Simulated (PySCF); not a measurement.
Family: icosahedral heteroboranes. Isolated molecules, 0 K electronic values unless said otherwise. Each species was relaxed from one start; no search for lower structures was made at this level. In the def2 sets, heavy atoms carry core potentials.

The LUMO from two functionals at the same geometries (PBE0-D3(BJ)/def2-SVP), both in PySCF: PBE-D3(BJ)/def2-SVPD and B3LYP-D3(BJ)/def2-SVPD. B3LYP has the VWN-RPA correlation part, as in Gaussian. 

| species | B3LYP-D3(BJ)/def2-SVPD (eV) |
|---|---|
| SB11H11 | -1.84 |
| SeB11H11 | -2.14 |
| para-Si2B10H12 | -0.91 |
| ortho-As2B10H10 | -2.19 |

### Question
What does PBE-D3(BJ)/def2-SVPD give for each?

### Answer

- SB11H11: -2.56
- SeB11H11: -2.80
- para-Si2B10H12: -1.58
- ortho-As2B10H10: -2.78
Over these rows, drawn at random from the members with no instability flagged (it was tested for open shells, ions and some series alone), PBE minus B3LYP-D3(BJ): mean -0.66 eV, from -0.72 eV to -0.58 eV.
